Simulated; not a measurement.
Problem. Coulomb parameter of the 5f shell of the fermium ion Fm2+ in the model configuration [Rn] 5f10 6d2, as a second difference U = [E(n + 0.25) + E(n - 0.25) - 2 E(n)] / (0.25)^2 with all orbitals relaxed. "Bare": the charge of the atom changes with n. "Screened": the 6d shell takes up the change at fixed total charge, which measures U(5f,5f) + U(6d,6d) - 2 U(5f,6d). Calculated with a radial shooting solver on a logarithmic mesh with Libxc functionals: scalar-relativistic Kohn-Sham, PBE, spin-unpolarised, spherical densities, finite nucleus; Fermi nuclear charge, rms radius 5.89 fm (estimated from 0.836 A^(1/3) + 0.57 fm). Estimate both.

Solution. U(bare) = 14.831 eV, U(screened by 6d) = 3.365 eV, against the Slater integral F0(5f,5f) = 23.868 eV with frozen orbitals.

Timing: 5 timed runs behind this took 0.19 to 0.38 s of wall time each (median 0.2 s), on one thread (processor not recorded).
